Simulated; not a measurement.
A structure relaxed at PBE0-D4/def2-SVP, charge 0, singlet:

```xyz
12

Ga   -0.006    0.011    0.061
C    -1.633    0.955    0.618
H    -1.373    1.941    1.036
H    -2.154    0.399    1.413
H    -2.327    1.107   -0.221
C     1.396   -0.578    1.301
H     1.000   -1.353    1.977
H     1.733    0.258    1.935
H     2.265   -0.992    0.770
C     0.228   -0.361   -1.820
C     0.372   -0.591   -3.010
H     0.498   -0.795   -4.060
```

(1) Give its formula, name or SMILES and point group.

(2) Summarise the bond lengths by kind (pairs closer than 1.2 times the sum of covalent radii, bridged metal pairs left out).

Results:

(1) GaMe2(CCH) (C4H7Ga). Point group C2 (tolerance 0.1 Å).

(2) 3 × C–Ga 1.93 to 1.96 Å; 1 × C–C 1.22 Å; 7 × C–H 1.08 to 1.10 Å.

The PBE0-D4/def2-SVP relaxation behind this (12 atoms in its input) took 9 s (wall time) on 4 threads of Intel Xeon Platinum 8259CL. The host was shared, so the time is rough. The program was a development build.
